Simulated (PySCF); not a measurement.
Ga(H)(OH)2(PH3) (GaH6O2P), SMILES P.[OH][GaH][OH] (of its parts, which are bonded in the computed structure), neutral, multiplicity 1. Atoms are numbered in the order given.

```xyz
10

Ga     0.4260     0.6001     0.2092
H      1.9750     0.7199    -0.0084
O     -0.4217     0.6436     1.8200
H      0.2098     0.6415     2.5614
O     -0.7246     1.0476    -1.1411
H     -1.6029     1.2397    -0.7623
P     -0.2001    -1.8442    -0.6989
H     -0.0835    -1.8804    -2.1230
H     -1.6237    -1.9560    -0.6370
H      0.0899    -3.2349    -0.4641
```

Geometry optimised at PBE-D3(BJ)/def2-SVP. The structure was generated by enumeration; whether it is a known compound was not checked. The values are those of a single conformer.

Method: PBE/def2-TZVP in PySCF.

total energy: -2419.77134 hartree
highest occupied level: -6.34 eV
lowest empty level: -1.03 eV
orbital gap: 5.31 eV
dipole moment: 2.71 D
quadrupole, principal values (traceless, Buckingham form, about the centre of nuclear charge): -7.73, 0.53, 7.21 D·Å
mean static polarisability: 68.0 bohr³ (10.08 Å³)
polarisability, principal values: 61.4, 62.1, 80.5 bohr³
